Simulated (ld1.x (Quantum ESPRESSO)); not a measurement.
LDA (PZ) TM dataset for francium, scalar-relativistic all-electron reference.

francium (Fr), norm-conserving Troullier–Martins (Kleinman–Bylander form), made with ld1.x (Quantum ESPRESSO) 7.5 (LDA (PZ), scalar-relativistic). Core [Rn], reference 6d0 7s1 7p0. Waves: 7p (bound, empty): rc 4.20 bohr; 6d (bound, empty): rc 4.20 bohr; 7s (bound): rc 4.20 bohr. Local part: the s channel. Core correction: Bessel-smoothed model core inside 2.20 bohr.

All-electron outer shells of the reference configuration (LDA (PZ), scalar-relativistic, ld1.x):

```json
{"shell": "6s", "level (eV)": "-28.70", "outermost node (bohr)": "0.88", "outermost maximum (bohr)": "1.58"}
{"shell": "6p", "level (eV)": "-12.34", "outermost node (bohr)": "1.01", "outermost maximum (bohr)": "1.93"}
{"shell": "7s", "level (eV)": "-2.34", "outermost node (bohr)": "2.12", "outermost maximum (bohr)": "4.52"}
{"shell": "7p", "level (eV)": "-0.65", "outermost node (bohr)": "2.80", "outermost maximum (bohr)": "6.83"}
{"shell": "6d", "level (eV)": "-0.31", "outermost node (bohr)": "1.29", "outermost maximum (bohr)": "4.36"}
```

Calculated quality:

- Cutoffs needed: 6 Ry and 6 Ry (the cutoffs (Ry, on a coarse ladder) from which the occupation-weighted sum of valence levels, in a spherical-Bessel basis at the reference potential, stays within 10 and 1 mRy of its value at 400 Ry)
- Ghost test: ghost state, extra bound levels that the all-electron valence spectrum of the same l lacks: p at -49.9 eV; a true bound ghost makes a file unfit for plane-wave use (spherical-Bessel basis up to 400 Ry, 20 bohr box)
- Largest excitation error: -13 meV (all-electron minus pseudo) for 6d0 7s0 7p1, out of 4 test configurations

Generation and tests took about 2.8 s on one core of a shared server CPU.
